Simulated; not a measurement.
Si II, 13 electrons, occupied as [He] 2s2 2p5.75 3s2 3p1.25 (fractional occupations, a model configuration). All-electron calculation, scalar-relativistic Kohn-Sham, LDA (Slater exchange, Perdew-Wang correlation), spin-polarised, spherical densities, finite nucleus; open shells are filled with parallel spins first; Fermi nuclear charge, rms radius 3.1224 fm. Program: a radial shooting solver on a logarithmic mesh with Libxc functionals.

Local quantities along the radius. ELF = 1/(1 + alpha^2) is the electron localisation function; alpha = (tau - tau_W)/tau_unif compares the Pauli kinetic energy density with that of the uniform gas (summed over spins). tau is taken from the large components.

```
   r/bohr * ELF (the largest magnitude, 1, reaches the edge; | marks zero)
 0.004042 |                                                      *
 0.005179 |                                                      *
 0.006637 |                                                      *
 0.008437 |                                                      *
  0.01081 |                                                      *
  0.01385 |                                                      *
  0.01775 |                                                      *
  0.02257 |                                                      *
  0.02892 |                                                      *
  0.03706 |                                                      *
  0.04712 |                                                      *
  0.06038 |                                                      *
  0.07737 |                                                     *
  0.09836 |                                                 *
    0.126 |                                   *
   0.1615 |               *
    0.207 |           *
   0.2631 |                     *
   0.3372 |                                      *
   0.4321 |                                              *
   0.5493 |                                              *
   0.7039 |                                        *
    0.902 |                *
    1.147 |    *
    1.469 |                  *
    1.883 |                                              *
    2.413 |                                               *
    3.068 |                                        *
    3.931 |                   *
    5.037 |  *
    6.404 *
    8.206 *
```

On this mesh the ELF has minima near r = 0.21, 1.1 bohr, which separate the shells, and maxima near 0.49 (0.86), 2.1 (0.89).

The run behind this took 0.12 s of wall time on one thread of Arm Neoverse N1. The host was shared, so the time is rough.
